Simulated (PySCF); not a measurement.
A mixed set of molecules. Computed with TDDFT CAM-B3LYP/def2-SVPD, vertical, gas phase, core orbitals frozen in the response in PySCF. Geometries: GFN2-xTB; one conformer of each isolated species. Triplets are in the Tamm–Dancoff approximation.

Question: Rank by computed S1–T1 gap, lowest first.
A. `C=CC([SiH3])[SiH3]`
B. `O[SiH2][C@](C#C)(F)C`
C. `C[SiH2]/C=C\[SiH3]`
D. `C(=C)[SiH2]S`
E. `c1(C)cpc(pc1)[SiH3]`
F. `C[SiH]1C[SiH2]C1`

Answer: F (0.24 eV), B (0.60 eV), E (1.21 eV), D (1.58 eV), C (1.75 eV), A (2.35 eV).

| SMILES | S1−T1 (eV) | S1 (eV) | T1 (eV) | S1 mainly | T1 mainly | f(S1) |
| --- | --- | --- | --- | --- | --- | --- |
| C[SiH]1C[SiH2]C1 | 0.24 | 6.66 | 6.42 | H→L (94%) | H→L (91%) | 0.001 |
| C#C[C@](C)(F)[SiH2]O | 0.60 | 5.82 | 5.22 | H→L (50%) | H→L (30%) | 0.006 |
| Cc1cpc([SiH3])pc1 | 1.21 | 4.09 | 2.88 | H-1→L (97%) | H→L (80%) | 0.016 |
| C=C[SiH2]S | 1.58 | 5.90 | 4.32 | H→L (87%) | H-1→L (67%) | 0.034 |
| C[SiH2]/C=C\[SiH3] | 1.75 | 5.74 | 3.99 | H-1→L (90%) | H→L (82%) | 0.006 |
| C=CC([SiH3])[SiH3] | 2.35 | 6.58 | 4.22 | H→L (94%) | H→L (83%) | 0.377 |

H and L stand for HOMO and LUMO. For `Cc1cpc([SiH3])pc1`, `C=C[SiH2]S` and `C[SiH2]/C=C\[SiH3]` the leading configurations of S1 and T1 differ. Singlets come from full response and triplets from the Tamm–Dancoff approximation.

Run times: 6 timed runs behind this (TDDFT CAM-B3LYP/def2-SVPD; inputs of 10 to 16 atoms) needed 13 s to 2.3 min of wall time each (median 28 s), on one thread of Arm Neoverse N1 or Intel Xeon 6975P-C (where recorded). Some hosts were shared, so the times are rough.
